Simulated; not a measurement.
System: sum formula Si$_{2}$N$_{3}$H$_{9}$, net charge 0, singlet state. SMILES: N[SiH2][SiH](N)N

Atoms: N1, Si2, Si3, N4, N5, H6, H7, H8, H9, H10, H11, H12, H13, H14. Bonds: N1-Si2, N1-H6, N1-H7, Si2-Si3, Si2-H8, Si2-H9, Si3-N4, Si3-N5, Si3-H10, N4-H11, N4-H12, N5-H13, N5-H14.

Optimised bond lengths (Å) and angles (degrees) at several levels: SVWN5/def2-TZVP with the program; PBE/def2-TZVP with the program; r2SCAN/def2-TZVP with the program; B3LYP-D3(BJ)/def2-TZVP with the program; wB97X-V/def2-TZVP with the program.

| coordinate | SVWN5/def2-TZVP | PBE/def2-TZVP | r2SCAN/def2-TZVP | B3LYP-D3(BJ)/def2-TZVP | wB97X-V/def2-TZVP |
|---|---|---|---|---|---|
| N1-Si2 | 1.720 | ? | 1.735 | 1.735 | 1.734 |
| N1-H6 | 1.022 | ? | 1.010 | 1.009 | 1.010 |
| Si2-Si3 | 2.330 | ? | 2.351 | 2.349 | 2.348 |
| Si2-H8 | 1.511 | ? | 1.503 | 1.497 | 1.499 |
| Si2-H9 | 1.501 | ? | 1.490 | 1.486 | 1.489 |
| Si3-N4 | 1.724 | ? | 1.727 | 1.729 | 1.729 |
| Si3-N5 | 1.714 | ? | 1.725 | 1.725 | 1.724 |
| Si3-H10 | 1.506 | ? | 1.497 | 1.492 | 1.495 |
| Si2-N1-H6 | 116.1 | ? | 117.3 | 118.1 | 118.1 |
| Si2-N1-H7 | 124.4 | ? | 120.1 | 121.1 | 121.1 |
| H6-N1-H7 | 113.2 | ? | 110.2 | 110.9 | 111.0 |
| N1-Si2-Si3 | 98.9 | ? | 105.1 | 105.1 | 105.0 |
| N1-Si2-H8 | 115.2 | 115.2 | 114.8 | 114.5 | 114.3 |

What belongs in the gaps?


- N1-Si2, PBE/def2-TZVP: 1.749
- N1-H6, PBE/def2-TZVP: 1.018
- Si2-Si3, PBE/def2-TZVP: 2.363
- Si2-H8, PBE/def2-TZVP: 1.513
- Si2-H9, PBE/def2-TZVP: 1.500
- Si3-N4, PBE/def2-TZVP: 1.740
- Si3-N5, PBE/def2-TZVP: 1.738
- Si3-H10, PBE/def2-TZVP: 1.508
- Si2-N1-H6, PBE/def2-TZVP: 116.5
- Si2-N1-H7, PBE/def2-TZVP: 119.0
- H6-N1-H7, PBE/def2-TZVP: 109.9
- N1-Si2-Si3, PBE/def2-TZVP: 106.0
